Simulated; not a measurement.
Relaxation of SiH5 (start shape: square pyramidal). Method: frozen-core CCSD(T)/def2-TZVP, unrestricted.

Input:
```yaml
crystal:
  periodic: [false, false, false]
  atoms:
    - { symbol: Si, position_ang: [0.0, 0.0, -0.0394] }
    - { symbol: H, position_ang: [0.0, 0.0, 1.364] }
    - { symbol: H, position_ang: [1.3727, 0.0, -0.3311] }
    - { symbol: H, position_ang: [0.0, 1.3727, -0.3311] }
    - { symbol: H, position_ang: [-1.3727, 0.0, -0.3311] }
    - { symbol: H, position_ang: [0.0, -1.3727, -0.3311] }
basis:
  gaussian: { orbitals: def2-TZVP }
correlation:
  method: ccsd_t
scf:
  omitted_lower_state_checks: [cluster_reference, increment]
magnetization:
  spin_polarized: true
  initial_magnetization: 1
relax:
  f_tol: 0.004
  max_steps: 150
  escape_saddle: false
```

Output:

```
[...]
perturbative tasks: 4896 of 16320
perturbative tasks: 5712 of 16320
perturbative tasks: 6528 of 16320
perturbative tasks: 7344 of 16320
perturbative tasks: 8160 of 16320
perturbative tasks: 8976 of 16320
perturbative tasks: 9792 of 16320
perturbative tasks: 10608 of 16320
perturbative tasks: 11424 of 16320
perturbative tasks: 12240 of 16320
perturbative tasks: 13056 of 16320
perturbative tasks: 13872 of 16320
perturbative tasks: 14688 of 16320
perturbative tasks: 15504 of 16320
perturbative correction -0.14545293 eV, -0.0053452965 hartree
the calculation of the forces begins
relax step   3: F+E_penalty+E_count = -7942.97060176 eV  Δ(F+E_penalty+E_count) = -1.255e-1 eV  max|allowed force component| = 9.955e-1 eV/Å  Δτ_max = 0.0921 Å  (30 SCF iters, accepted)
these checks for a lower state are left out or cut short: starts, cluster_reference, orbital_swaps, neighbouring_geometries, increment
integrals: 0.05 GiB planned
513 factors; integrals over basis functions are off by at most 6.2e-4 eV
mean field: 0.11 GiB planned
mean field -7937.73887278 eV, -291.7065231819 hartree, gradient 1.6e-6 eV, S^2 0.800344; 0 other end points of the search recorded, 0 dependent functions left out
5 core orbitals not correlated
reference -7937.73887278 eV, -291.7065231819 hartree; 5, 4 occupied and 57, 58 virtual orbitals, 513 factors
densities: 0.29 GiB planned
second order -4.09638713 eV of doubles, -0.00000000 eV of singles
coupled cluster: 0.22 GiB planned
cycle   1  -4.79419361 eV  change   -7.0e-1 eV  update   6.6e-2  0.26 s
cycle   2  -5.07966279 eV  change   -2.9e-1 eV  update   2.7e-2  0.24 s
cycle   3  -5.10124338 eV  change   -2.2e-2 eV  update   8.5e-3  0.24 s
cycle   4  -5.10133651 eV  change   -9.3e-5 eV  update   2.4e-3  0.23 s
cycle   5  -5.10138436 eV  change   -4.8e-5 eV  update   8.0e-4  0.22 s
cycle   6  -5.10149056 eV  change   -1.1e-4 eV  update   1.8e-4  0.20 s
cycle   7  -5.10157041 eV  change   -8.0e-5 eV  update   5.1e-5  0.21 s
cycle   8  -5.10157536 eV  change   -5.0e-6 eV  update   1.6e-5  0.22 s
cycle   9  -5.10156985 eV  change    5.5e-6 eV  update   4.3e-6  0.21 s
cycle  10  -5.10157171 eV  change   -1.9e-6 eV  update   1.2e-6  0.21 s
perturbative tasks: 0 of 16320
perturbative tasks: 816 of 16320
perturbative tasks: 1632 of 16320
perturbative tasks: 2448 of 16320
perturbative tasks: 3264 of 16320
perturbative tasks: 4080 of 16320
perturbative tasks: 4896 of 16320
perturbative tasks: 5712 of 16320
perturbative tasks: 6528 of 16320
perturbative tasks: 7344 of 16320
perturbative tasks: 8160 of 16320
perturbative tasks: 8976 of 16320
perturbative tasks: 9792 of 16320
perturbative tasks: 10608 of 16320
perturbative tasks: 11424 of 16320
perturbative tasks: 12240 of 16320
perturbative tasks: 13056 of 16320
perturbative tasks: 13872 of 16320
perturbative tasks: 14688 of 16320
perturbative tasks: 15504 of 16320
perturbative correction -0.14592495 eV, -0.0053626428 hartree
the calculation of the forces begins
relax step   4: F+E_penalty+E_count = -7942.98636944 eV  Δ(F+E_penalty+E_count) = -1.577e-2 eV  max|allowed force component| = 8.876e-2 eV/Å  Δτ_max = 0.0353 Å  (29 SCF iters, accepted)
these checks for a lower state are left out or cut short: starts, cluster_reference, orbital_swaps, neighbouring_geometries, increment
integrals: 0.05 GiB planned
513 factors; integrals over basis functions are off by at most 6.1e-4 eV
mean field: 0.11 GiB planned
mean field -7937.73966382 eV, -291.7065522523 hartree, gradient 1.7e-6 eV, S^2 0.800370; 0 other end points of the search recorded, 0 dependent functions left out
5 core orbitals not correlated
reference -7937.73966382 eV, -291.7065522523 hartree; 5, 4 occupied and 57, 58 virtual orbitals, 513 factors
densities: 0.29 GiB planned
second order -4.09566678 eV of doubles, -0.00000000 eV of singles
coupled cluster: 0.22 GiB planned
cycle   1  -4.79349192 eV  change   -7.0e-1 eV  update   6.6e-2  0.27 s
cycle   2  -5.07915509 eV  change   -2.9e-1 eV  update   2.7e-2  0.24 s
cycle   3  -5.10078028 eV  change   -2.2e-2 eV  update   8.5e-3  0.20 s
cycle   4  -5.10088621 eV  change   -1.1e-4 eV  update   2.4e-3  0.19 s
cycle   5  -5.10093543 eV  change   -4.9e-5 eV  update   8.0e-4  0.18 s
cycle   6  -5.10104197 eV  change   -1.1e-4 eV  update   1.9e-4  0.18 s
cycle   7  -5.10112179 eV  change   -8.0e-5 eV  update   5.1e-5  0.19 s
cycle   8  -5.10112677 eV  change   -5.0e-6 eV  update   1.6e-5  0.17 s
cycle   9  -5.10112111 eV  change    5.7e-6 eV  update   4.3e-6  0.17 s
cycle  10  -5.10112300 eV  change   -1.9e-6 eV  update   1.2e-6  0.17 s
perturbative tasks: 0 of 16320
perturbative tasks: 816 of 16320
perturbative tasks: 1632 of 16320
perturbative tasks: 2448 of 16320
perturbative tasks: 3264 of 16320
perturbative tasks: 4080 of 16320
perturbative tasks: 4896 of 16320
perturbative tasks: 5712 of 16320
perturbative tasks: 6528 of 16320
perturbative tasks: 7344 of 16320
perturbative tasks: 8160 of 16320
perturbative tasks: 8976 of 16320
perturbative tasks: 9792 of 16320
perturbative tasks: 10608 of 16320
perturbative tasks: 11424 of 16320
perturbative tasks: 12240 of 16320
perturbative tasks: 13056 of 16320
perturbative tasks: 13872 of 16320
perturbative tasks: 14688 of 16320
perturbative tasks: 15504 of 16320
perturbative correction -0.14597084 eV, -0.0053643295 hartree
the calculation of the forces begins
relax step   5: F+E_penalty+E_count = -7942.98675767 eV  Δ(F+E_penalty+E_count) = -3.882e-4 eV  max|allowed force component| = 1.751e-3 eV/Å  Δτ_max = 0.0078 Å  (31 SCF iters, accepted)
these checks for a lower state are left out or cut short: cluster_reference, increment
integrals: 0.05 GiB planned
513 factors; integrals over basis functions are off by at most 6.1e-4 eV
mean field: 0.11 GiB planned
mean field evaluation 64: about -7937.7394 eV, gradient 1.1e-1 eV
mean field -7937.73966382 eV, -291.7065522523 hartree, gradient 1.7e-6 eV, S^2 0.800370; 1 other end points of the search recorded, 0 dependent functions left out
5 core orbitals not correlated
reference -7937.73966382 eV, -291.7065522523 hartree; 5, 4 occupied and 57, 58 virtual orbitals, 513 factors
densities: 0.29 GiB planned
second order -4.09566678 eV of doubles, -0.00000000 eV of singles
coupled cluster: 0.22 GiB planned
cycle   1  -4.79349192 eV  change   -7.0e-1 eV  update   6.6e-2  0.21 s
cycle   2  -5.07915509 eV  change   -2.9e-1 eV  update   2.7e-2  0.18 s
cycle   3  -5.10078028 eV  change   -2.2e-2 eV  update   8.5e-3  0.20 s
cycle   4  -5.10088621 eV  change   -1.1e-4 eV  update   2.4e-3  0.18 s
cycle   5  -5.10093544 eV  change   -4.9e-5 eV  update   8.0e-4  0.17 s
cycle   6  -5.10104197 eV  change   -1.1e-4 eV  update   1.9e-4  0.17 s
cycle   7  -5.10112179 eV  change   -8.0e-5 eV  update   5.1e-5  0.16 s
cycle   8  -5.10112678 eV  change   -5.0e-6 eV  update   1.6e-5  0.17 s
cycle   9  -5.10112112 eV  change    5.7e-6 eV  update   4.3e-6  0.19 s
cycle  10  -5.10112301 eV  change   -1.9e-6 eV  update   1.2e-6  0.18 s
perturbative tasks: 0 of 16320
perturbative tasks: 816 of 16320
perturbative tasks: 1632 of 16320
perturbative tasks: 2448 of 16320
perturbative tasks: 3264 of 16320
perturbative tasks: 4080 of 16320
perturbative tasks: 4896 of 16320
perturbative tasks: 5712 of 16320
perturbative tasks: 6528 of 16320
perturbative tasks: 7344 of 16320
perturbative tasks: 8160 of 16320
perturbative tasks: 8976 of 16320
perturbative tasks: 9792 of 16320
perturbative tasks: 10608 of 16320
perturbative tasks: 11424 of 16320
perturbative tasks: 12240 of 16320
perturbative tasks: 13056 of 16320
perturbative tasks: 13872 of 16320
perturbative tasks: 14688 of 16320
perturbative tasks: 15504 of 16320
perturbative correction -0.14597084 eV, -0.0053643296 hartree
the calculation of the forces begins
Total energy: -7942.98675768 eV, -291.8993793948 hartree
Atom 0 at     0.000000     0.000000     0.076180 Å, force     0.000000    -0.000000     0.001751 eV/Å
Atom 1 at     0.000000     0.000000     1.552779 Å, force    -0.000000     0.000000    -0.001351 eV/Å
Atom 2 at     1.469816    -0.000000    -0.407190 Å, force     0.001104     0.000000    -0.000100 eV/Å
Atom 3 at    -0.000000     1.469816    -0.407190 Å, force    -0.000000     0.001103    -0.000100 eV/Å
Atom 4 at    -1.469816    -0.000000    -0.407190 Å, force    -0.001104     0.000000    -0.000100 eV/Å
Atom 5 at    -0.000000    -1.469816    -0.407190 Å, force    -0.000000    -0.001103    -0.000100 eV/Å
Dipole moment:    -0.000000     0.000000    -0.040745 e Å
Checks for a lower state left out: cluster_reference, increment
```

Vibrations at the relaxed geometry, end of the output:

```
the calculation of the forces begins
WARN: phonons: modes at or below zero, which the zero-point energy, F, S and C_V leave out: 3, the lowest at -365.65 cm⁻¹ …
Total energy: -7942.98674977 eV, -291.8993791043 hartree
Atom 0 at     0.000000     0.000000     0.076180 Å, force     0.000000    -0.000000     0.001749 eV/Å
Atom 1 at     0.000000     0.000000     1.552779 Å, force    -0.000000     0.000000    -0.001352 eV/Å
Atom 2 at     1.469816     0.000000    -0.407190 Å, force     0.001100     0.000000    -0.000099 eV/Å
Atom 3 at     0.000000     1.469816    -0.407190 Å, force    -0.000000     0.001100    -0.000099 eV/Å
Atom 4 at    -1.469816     0.000000    -0.407190 Å, force    -0.001100     0.000000    -0.000099 eV/Å
Atom 5 at     0.000000    -1.469816    -0.407190 Å, force    -0.000000    -0.001100    -0.000099 eV/Å
Dipole moment:     0.000000     0.000000    -0.040745 e Å
Vibrations: -365.65 -357.24 -357.23 831.83 911.32 911.32 1061.59 1601.48 1838.49 1838.49 1973.60 2287.32 cm⁻¹, zero-point energy 0.821733 eV
Checks for a lower state left out: cluster_reference, increment
```

Outcome: the intended bonds are there, in a shape that is distorted square pyramidal; saddle of order 3, 366i, 357i, 357i cm⁻¹. The symmetry of the start probably held the run here. Following the imaginary modes down leads 15.1 kcal/mol lower, to a shallow minimum of a very loose contact (lowest mode 32 cm⁻¹) (separated H4Si + H (closest contact H···H 3.9 Å), [H].[SiH4]; C3v). At that end: Which piece holds the spin is not read from the run. At that end: Distances between the pieces and their soft modes are only loosely converged. <S²> of the reference = 0.75 at that end and 0.80 at the square pyramidal saddle. Bonds are judged by distance (1.2 times the sum of covalent radii, 1.32 for bridging hydrogen, 1.5 where pieces are held stiffly; atoms across a flat four-ring of two O, N, S or halogen bridges, and doubly bridged s-block atoms, are not joined).
